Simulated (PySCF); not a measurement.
The PySCF input:
```python
from pyscf import gto, scf

mol = gto.M(
    atom='''
C     1.280893    0.211694    0.683356
S     0.014998    0.283227   -0.566551
C    -1.303907   -0.646300    0.186007
H     1.542266   -0.823657    0.904808
H     2.157716    0.740657    0.316898
H     0.932316    0.678877    1.605392
H    -0.346789   -3.721248    0.767274
H    -2.153038   -0.652327   -0.493589
H    -1.596275   -0.196255    1.135370
''',
    basis='sto-3g',
    charge=1,
    spin=1,
    verbose=4,
)

mf = scf.UHF(mol)
mf.kernel()
mo_i, mo_e, stable_i, stable_e = mf.stability(internal=True, external=True, return_status=True, nroots=6, tol=1e-6)
print('internally stable:', stable_i, ' externally stable:', stable_e)
if not stable_i:
    umf = mf.copy()
    umf.scf_summary = {}
    umf.kernel(umf.make_rdm1(mo_i, mf.mo_occ))
```

### Question
What is the computed nuclear repulsion energy (HF/STO-3G (PySCF))?

### Answer
107.6732 Eh

### Question
What Mulliken (on the basis functions themselves) charges in atom order does the first HF/STO-3G solution give, before the stability analysis?

### Answer
C1 -0.27, S2 0.52, C3 -0.02, H4 0.14, H5 0.14, H6 0.12, H7 0.00, H8 0.18, H9 0.19

### Question
What <S^2> does the first HF/STO-3G solution give, before the stability analysis?

### Answer
0.750

### Question
What is the computed number of basis functions (HF/STO-3G)?

### Answer
25

### Question
What is the computed total energy of the first solution, before the stability analysis (HF/STO-3G)?

### Answer
-471.0591 Eh

The energy, charges and <S^2> belong to the first SCF solution, which isn't the lowest: it is internally unstable, and following the instability leads to a UHF state at -471.1084 Eh with <S^2> = 1.619. One C–H bond (C3–H7) is stretched to three times its length here.
